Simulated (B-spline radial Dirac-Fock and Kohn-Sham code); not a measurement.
**What relativity does to the binding energies of Ra⁵⁷⁺**

System: Ra⁵⁷⁺ in the configuration [Ar] 3d10 4s2 4p1.

Both columns are ΔSCF binding energies of the configuration average from a B-spline atomic structure program: non-relativistic Hartree-Fock with a point nucleus, and Dirac-Fock with a finite nucleus and the Coulomb interaction alone, averaged over the two j levels with weights 2j+1.

| shell | Hartree-Fock (eV) | Dirac-Fock (eV) | shift (eV) | shift (%) |
| --- | --- | --- | --- | --- |
| 1s | 95457.1 | 107947.7 | +12490.59 | +13.09 |
| 2s | 19199.4 | 22666.1 | +3466.76 | +18.06 |
| 2p | 18642.3 | 19865.2 | +1222.91 | +6.56 |
| 3s | 7052.9 | 8006.2 | +953.33 | +13.52 |
| 3p | 6791.4 | 7184.3 | +392.81 | +5.78 |
| 3d | 6326.5 | 6344.1 | +17.63 | +0.28 |
| 4s | 3547.6 | 3897.0 | +349.46 | +9.85 |
| 4p | 3445.0 | 3600.7 | +155.69 | +4.52 |

Relativity binds 1s, 2s, 2p, 3s, 3p, 3d, 4s, 4p more strongly, among those listed most of all 2s in relative terms.

Values without a named source are computed, but for edge energies of neutral atoms, which are taken from tables.
